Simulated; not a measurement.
`C/N=C(\C)[SiH3]` → `C=C([SiH3])NC`  (isomerisation)

Isolated molecules relaxed with PBE0-D4/def2-TZVP; ΔE leaves out vibrations. CCSD(T)/CBS adds triple-zeta CCSD(T) − MP2 to the extrapolated MP2 energy (def2 sets, frozen cores). DFT in def2-TZVPP. B3LYP here is the variant with VWN-RPA as its local correlation; programs differ in this. One conformer a species, not always the lowest.

(1) Is it downhill or uphill in electronic energy at CCSD(T)/CBS, and by how much? (Best estimate.)

(2) What do these levels give: PBE-D4, r2SCAN-D4, B3LYP-D4, ωB97X-V, B2PLYP, r2SCAN, CCSD/def2-TZVPP, CCSD(T)/def2-TZVPP, HF/def2-QZVPP, SCS-MP2/def2-QZVPP, HF/CBS(def2), MP2/CBS(def2)? (Best estimate.)

Largest T1 diagnostic among the species: 0.012.

Results:

(1) Computed: Uphill: ΔE = +0.07 eV.

(2) The program gave: PBE-D4 0.02, r2SCAN-D4 0.02, B3LYP-D4 0.02, ωB97X-V 0.07, B2PLYP 0.06, r2SCAN 0.02, CCSD/def2-TZVPP 0.09, CCSD(T)/def2-TZVPP 0.09, HF/def2-QZVPP 0.07, SCS-MP2/def2-QZVPP 0.09, HF/CBS(def2) 0.07, MP2/CBS(def2) 0.04 eV.

Wall times of runs on species here (14 atoms): PBE-D4/def2-TZVPP single point (2 runs), 3.1 s each; CCSD(T)/def2-TZVPP single point (2 runs), 4.8 min each. They ran on 4 threads of Arm Neoverse V1. The hosts were shared, and the program was a development build.
